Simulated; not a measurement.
```yaml
crystal:
  periodic: [false, false, false]
  atoms:
    - {symbol: Be, position_ang: [1.134770, -0.722111, -1.349451]}
    - {symbol: Se, position_ang: [-0.320432, -2.257978, -1.338838]}
    - {symbol: Be, position_ang: [-1.650290, -0.980105, -0.188033]}
    - {symbol: Se, position_ang: [-2.450391, 1.007664, -0.483269]}
    - {symbol: Be, position_ang: [-0.398377, 1.809889, -0.668304]}
    - {symbol: Se, position_ang: [1.231694, 1.357259, -1.926822]}
    - {symbol: Be, position_ang: [1.676218, 1.026313, 0.158379]}
    - {symbol: Se, position_ang: [2.426310, -1.029187, 0.326623]}
    - {symbol: Be, position_ang: [0.450980, -1.839997, 0.703962]}
    - {symbol: Se, position_ang: [-1.231819, -1.375457, 1.970795]}
    - {symbol: Be, position_ang: [-1.150699, 0.788947, 1.377578]}
    - {symbol: Se, position_ang: [0.371294, 2.288241, 1.335593]}
basis:
  gaussian: {orbitals: def2-mTZVP}
magnetization: {spin_polarized: true, initial_magnetization: 2}
hamiltonian: {xc: {name: CAM-B3LYP}}
scf: {omitted_lower_state_checks: [starts]}
output: {forces: true}
```

```sh
$ dft run in.yaml --threads 4 --pin off --events-out ev --progress --plain --max-ram 6963MiB
```

Problem. Does this run fit into the memory that it is given?

Solution. No. It has 282 basis functions, and the program plans for 10 GiB where 7 GiB are given.

Timing: the calculation behind this (12 atoms in its input) lasted 2.5 s of wall time on 4 threads of AMD EPYC 9R45. The host was shared, and the program was a development build.
